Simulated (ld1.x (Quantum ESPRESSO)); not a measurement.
revPBE TM dataset for oxygen, scalar-relativistic all-electron reference.

- Element: oxygen (O)
- Generator: ld1.x (Quantum ESPRESSO) 7.5
- Type: norm-conserving Troullier–Martins (Kleinman–Bylander form)
- Functional: revPBE
- Relativity: scalar-relativistic
- Frozen core: [He]
- Valence charge: 6
- Reference configuration: 2s2 2p4
- Partial waves: 2p (bound): rc 2.10 bohr; 3d channel at 0.05 Ry: rc 1.60 bohr; 2s (bound): rc 0.80 bohr
- Local potential: the s channel
- Core correction: Bessel-smoothed model core inside 0.70 bohr

All-electron outer shells of the reference configuration (revPBE, scalar-relativistic, ld1.x):

| shell | level (eV) | outermost node (bohr) | outermost maximum (bohr) |
| --- | --- | --- | --- |
| 1s | -514.99 | – | 0.13 |
| 2s | -24.00 | 0.28 | 0.87 |
| 2p | -8.97 | – | 0.83 |

What the tests gave:

```json
{"Cutoffs needed": "80 Ry and 200 Ry (the cutoffs (Ry, on a coarse ladder) from which the occupation-weighted sum of valence levels, in a spherical-Bessel basis at the reference potential, stays within 10 and 1 mRy of its value at 400 Ry)", "Ghost test": "no extra level below or beside the all-electron valence levels (p, d, s, f tested) (spherical-Bessel basis up to 400 Ry, 20 bohr box)", "Largest excitation error": "+6977 meV (all-electron minus pseudo) for 2s2 2p0, out of 7 test configurations"}
```

Generation and tests took about 0.91 s on one core of a shared server CPU.
